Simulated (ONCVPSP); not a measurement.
# Pseudopotential generation for Tl: ONCV, LDA (Perdew-Wang 92), scalar-relativistic.

ONCVPSP 4.0.1 input, shortened (lines: element, Z, core and valence counts, functional; n l f; lmax; l rc ep ncon nbas qcut; lloc lpopt rc5 dvloc0; l nproj debl; icmod fcfact rcfact), LDA (Perdew-Wang 92), scalar-relativistic:

```
  Tl 81.00   12    3  -001012      upf
    1    0    2.00
    2    0    2.00
    2    1    6.00
    3    0    2.00
    3    1    6.00
    3    2   10.00
    4    0    2.00
    4    1    6.00
    4    2   10.00
    4    3   14.00
    5    0    2.00
    5    1    6.00
    5    2   10.00
    6    0    2.00
    6    1    1.00
    2
    0    2.15    0.00    4    7    2.70
    1    2.60    0.00    4    8    3.10
    2    1.35    0.00    5    8    8.20
    4    5    1.00    0.00
    0    2    3.80
    1    2    1.00
    2    2    2.50
    1    0.20    0.00
```

All-electron outer shells of the reference configuration (LDA (PZ), scalar-relativistic, ld1.x):

```json
{"shell": "4f", "level (eV)": "-114.41", "outermost node (bohr)": "–", "outermost maximum (bohr)": "0.36"}
{"shell": "5p", "level (eV)": "-76.26", "outermost node (bohr)": "0.50", "outermost maximum (bohr)": "0.90"}
{"shell": "5d", "level (eV)": "-15.62", "outermost node (bohr)": "0.53", "outermost maximum (bohr)": "1.11"}
{"shell": "6s", "level (eV)": "-9.83", "outermost node (bohr)": "1.04", "outermost maximum (bohr)": "2.08"}
{"shell": "6p", "level (eV)": "-2.58", "outermost node (bohr)": "1.23", "outermost maximum (bohr)": "2.91"}
```

(1) Estimate the cutoffs (Ha) at which the residual kinetic energy of the hardest occupied pseudo-wave falls to 1 and 0.1 mHa per electron.

(2) Does the potential have ghost states?

(3) Which valence shell sets the plane-wave cutoff?

Results:

(1) 23 Ha and 87 Ha.

(2) Ghosts flagged at negative energy: s at -234.1 eV, p at -153.3 eV; GHOST(+) flagged for s at 115.4 eV. A true bound ghost makes a file unfit for plane-wave use.

(3) 5d: 23 Ha for 1 mHa per electron, against 19 Ha for 6s.

Its largest configuration-test error is -24 meV (5d10 6s1 6p0). 1 of 4 tests not solved or not reliable.

Cost: the ONCVPSP run behind this needed 3.2 s of wall time on one thread (processor not recorded).
